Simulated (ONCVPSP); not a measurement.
## manganese (Mn): ONCV pseudisation with LDA (Perdew-Zunger), fully relativistic reference atom.

- Element: manganese (Mn)
- Generator: ONCVPSP 4.0.1
- Type: optimised norm-conserving Vanderbilt (ONCV)
- Functional: LDA (Perdew-Zunger)
- Relativity: fully relativistic
- Frozen core: [Ne]
- Valence charge: 15
- Reference configuration: 3s2 3p6 3d4 (charge +3)
- Partial waves: 3s: rc 0.80 bohr, ncon 3, nbas 7, qcut 7 1/bohr, 2 projectors, debl 2.5 Ha; 3p: rc 1.00 bohr, ncon 3, nbas 7, qcut 12.4 1/bohr, 2 projectors, debl 0.3 Ha; 3d: rc 1.60 bohr, ncon 4, nbas 9, qcut 10.1 1/bohr, 1 projector
- Local potential: polynomial inside 0.55 bohr (lpopt 3, dvloc0 6 Ha)
- Core correction: Teter function, fcfact 3, rcfact 1.1

Open shells are filled in proportion to 2j + 1.

In the s channel the program set the typed energies aside and used -4.461, 0.250 Ha. In the p channel the program set the typed energies aside and used -3.300, 0.250 Ha (j = l + 1/2; the other j can differ).

All-electron outer shells of the reference configuration (LDA (Perdew-Zunger), scalar-relativistic, ld1.x):

```
shell  level (eV)  outermost node (bohr)  outermost maximum (bohr)
   3s     -121.40                   0.34                      0.74
   3p      -90.24                   0.31                      0.75
   3d      -41.49                      –                      0.74
```

Calculated quality:

```json
{
 "Ghost test": "no bound ghost flagged; GHOST(+) flagged for s at 464.2 eV",
 "Configuration tests": "1 of 4 tests not solved or not reliable",
 "rms error of d²Exc/dni dnj": "11.84 mHa without and 10.81 mHa with the model core"
}
```

Generation and tests took about 3.7 s on one core of a shared server CPU.
